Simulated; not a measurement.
PBE against PBE0 for HfCl3(OH) (SMILES [OH][Hf]([Cl])([Cl])[Cl]), multiplicity 1. Each level is taken at its own relaxed geometries (where no basis is named, def2-TZVP with def2 ECPs; DFT functionals carry a dispersion term only where D3 is named).

The structure compared is the lowest at PBE0 among those that both levels reach and that pass the checks made (modes over 15 cm⁻¹, clear bonding, no singlet with degenerate open orbitals and, where defined, T1 under 0.022 for singlets or 0.03 for open shells and <S²> within 0.1 of the pure value). Its geometry at PBE0:

```xyz
6

Hf     0.3197    -0.2405     0.0439
Cl     2.2360     0.8954    -0.6671
Cl     0.5388    -0.8296     2.2963
Cl     0.0136    -2.1633    -1.2511
O     -1.1756     0.8844    -0.1581
H     -1.9323     1.4536    -0.2641
```
Charge 0, spin multiplicity 1.

```tsv
quantity	PBE	PBE0	PBE − PBE0
flat Cs saddle (square-planar Hf; its mode puckers the ligands towards a tetrahedron) above the C3v minimum (kcal/mol)	49.4	50.0	-0.6
mean Cl–Hf bond (Å)	2.349	2.338	+0.011
mean O–H bond (Å)	0.963	0.953	+0.010
mean O–Hf bond (Å)	1.896	1.882	+0.014
highest mode (cm⁻¹)	3858	4003	-145
harmonic zero-point energy (kcal/mol)	9.49	9.96	-0.47
```

Energy differences are electronic, without zero-point terms. The ab initio and DFT runs are restricted. Only some starts were tried; other isomers or loose complexes may lie lower. Modes are matched by rank, not by symmetry. 

PBE0 is itself an approximate functional, so these are differences between two approximations. Differences are taken before rounding.
Like structures have the same bonds, angles within 12° and torsions within 30°; open shells and d-metal species must also agree within 0.045 Å and 12 % in the top mode, and such a diatomic may not be both longer by over 0.015 Å and stiffer by over 3 % at one level, to screen out the grossest mismatches of electronic state.
Spin–orbit coupling is left out, which matters for heavy atoms.
Bonds are judged by distance (1.2 times the sum of covalent radii, 1.32 for bridging hydrogen, 1.5 where pieces are held stiffly; atoms across a flat four-ring of two O, N, S or halogen bridges, and doubly bridged s-block atoms, are not joined).
